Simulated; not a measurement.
Problem. Neutral seaborgium: order these configurations by energy. Method: Dirac Kohn-Sham, PBE, spin-unpolarised, spherical densities, finite nucleus; Fermi nuclear charge, rms radius of each element as measured or else 0.836 A^(1/3) + 0.57 fm; computed with a radial shooting solver on a logarithmic mesh with Libxc functionals. Sub-shells are occupied by j as written (lower j first in brackets). [Rn] 5f14 6d(3/2: 3, 5/2: 0) 7s2 7p(1/2: 1, 3/2: 0); [Rn] 5f14 6d(3/2: 4, 5/2: 0) 7s1 7p(1/2: 1, 3/2: 0); [Rn] 5f14 6d(3/2: 4, 5/2: 0) 7s2; [Rn] 5f14 6d(3/2: 4, 5/2: 1) 7s1.

Solution. From the lowest, in eV above it: [Rn] 5f14 6d(3/2: 4, 5/2: 0) 7s2 0.000; [Rn] 5f14 6d(3/2: 3, 5/2: 0) 7s2 7p(1/2: 1, 3/2: 0) 2.408; [Rn] 5f14 6d(3/2: 4, 5/2: 1) 7s1 3.908; [Rn] 5f14 6d(3/2: 4, 5/2: 0) 7s1 7p(1/2: 1, 3/2: 0) 4.534.

Cost: 4 timed runs behind this took 0.46 to 7 s of wall time each, on one thread (processor not recorded).
